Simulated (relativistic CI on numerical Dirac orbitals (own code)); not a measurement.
**Slater and spin-orbit integrals, Cn XII**

Calculated at this level of theory: Dirac-Coulomb-Breit CI, KLI orbitals optimised for each configuration, a model potential for QED, unscaled Slater integrals (own radial code, finite nucleus).

Slater integrals F^k, G^k are unscaled and averaged over j, outside the closed core [Xe] 4f14 5d10; ζ comes from projecting the Hamiltonian with its Breit term on Σ l·s of the shell.

- 5f¹⁴6s²6p⁶6d: ζ(6d) = 16741 cm⁻¹; <r>(6d) = 1.339, <r^2>(6d) = 1.993 (bohr units).
- 5f¹⁴6s²6p⁶6f: ζ(6f) = 1574 cm⁻¹; <r>(6f) = 1.786, <r^2>(6f) = 3.561 (bohr units).
- 5f¹⁴6s²6p⁵6d²: ζ(6p) = 274000, F^2(6d,6d) = 81305, F^4(6d,6d) = 56243, F^2(6p,6d) = 83287, G^1(6p,6d) = 92682, G^3(6p,6d) = 60006, ζ(6d) = 17332 cm⁻¹; <r>(6p) = 1.079, <r^2>(6p) = 1.3, <r>(6d) = 1.334, <r^2>(6d) = 1.981 (bohr units).

(1) Give the Racah parameters of the d shell in 5f¹⁴6s²6p⁵6d².

In this model ζ of a weakly bound d, f or g electron outside closed shells comes out too small, for d by up to a factor of two or three and at times with the wrong sign; that of an outer p electron is too small as well.

Averages of the first 10 configurations, taken without configuration mixing, which lowers the lowest level and can move excited configurations by several eV; other configurations of the list can lie among them:

| Configuration | Parity | States | Average energy above the lowest level (eV) |
| --- | --- | --- | --- |
| 5f¹⁴6s²6p⁶6d | even | 10 | 3.1 |
| 5f¹⁴6s²6p⁶7s | even | 2 | 22.6 |
| 5f¹⁴6s²6p⁶6f | odd | 14 | 60.0 |
| 5f¹⁴6s²6p⁵6d² | odd | 270 | 76.0 |
| 5f¹⁴6s²6p⁶7p | odd | 6 | 47.7 |
| 5f¹⁴6s²6p⁶6g | even | 18 | 104.6 |
| 5f¹⁴6s²6p⁶7d | even | 10 | 74.7 |
| 5f¹⁴6s²6p⁶5g | even | 18 | 79.3 |
| 5f¹⁴6s²6p⁶8s | even | 2 | 80.3 |
| 5f¹³6s²6p⁶6d² | odd | 630 | 89.2 |

Results:

(1) B = F²/49 − 5F⁴/441 = 1022 cm⁻¹ and C = 35F⁴/441 = 4464 cm⁻¹.

Time and hardware: the calculation behind this took 2.6 s of wall time on one thread of Arm Neoverse N1. The host was shared, so the time is rough.
